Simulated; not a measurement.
Input (B2PLYP/def2-TZVPD):

Input:
```yaml
crystal:
  periodic: [false, false, false]
  atoms:
    - {symbol: C, position_ang: [0.16178819, -1.87525880, -0.05852127]}
    - {symbol: C, position_ang: [-0.21534942, -0.41806819, 0.06031113]}
    - {symbol: O, position_ang: [0.91652720, 0.35908963, 0.49211768]}
    - {symbol: C, position_ang: [1.09603052, 0.45913576, 1.82892132]}
    - {symbol: O, position_ang: [-0.61171915, 0.04502995, -1.18134996]}
    - {symbol: C, position_ang: [-1.13382350, 1.36658107, -1.17340311]}
    - {symbol: H, position_ang: [0.52676811, -2.24298699, 0.90010943]}
    - {symbol: H, position_ang: [-0.70484544, -2.46202726, -0.36265254]}
    - {symbol: H, position_ang: [0.94745962, -1.98451222, -0.80579130]}
    - {symbol: H, position_ang: [-1.01406457, -0.26238026, 0.80353237]}
    - {symbol: H, position_ang: [0.23162271, 0.35739404, 2.47616562]}
    - {symbol: H, position_ang: [1.94847681, 1.05541843, 2.11439816]}
    - {symbol: H, position_ang: [-1.97892539, 1.44697164, -0.47949958]}
    - {symbol: H, position_ang: [-1.47847164, 1.57248715, -2.18434533]}
    - {symbol: H, position_ang: [-0.36835912, 2.09233991, -0.89190716]}
basis:
  gaussian:
    orbitals: def2-TZVPD
hamiltonian:
  xc: {name: B2PLYP}
magnetization: {spin_polarized: true, initial_magnetization: 1}
correlation: {electrons: outside_noble_gas}
```

Output:

```
WARN dft: RAYON_NUM_THREADS=12 ignored (pool sized by the plan → 12); use --threads N
Functional definition: B2PLYP
integrals: 1.02 GiB planned
2130 factors; integrals over basis functions are off by at most 1.2e-3 eV
0.46 GiB of the device are held for the grids
1.69 GiB of device memory are held for the factors and their scratch space
mean field: 3.23 GiB planned
mean field evaluation 1: about -8367.6170 eV, gradient 3.7e1 eV
mean field evaluation 2: about -8367.6894 eV, gradient 3.7e1 eV
mean field evaluation 4: about -8373.1526 eV, gradient 5.4e0 eV
mean field evaluation 8: about -8373.2559 eV, gradient 3.5e-1 eV
mean field evaluation 16: about -8373.2572 eV, gradient 1.5e-3 eV
mean field -8373.25719982 eV, -307.7115264959 hartree, gradient 7.6e-6 eV, S^2 0.756663; 0 other end points of the search recorded, 0 dependent functions left out
6 core orbitals not correlated
reference -8373.25740610 eV, -307.7115340764 hartree; 19, 18 occupied and 284, 285 virtual orbitals, 2130 factors
second order -36.96568259 eV of doubles, -0.00000000 eV of singles
Total energy: -8383.23814040 eV, -308.0783192967 hartree
```
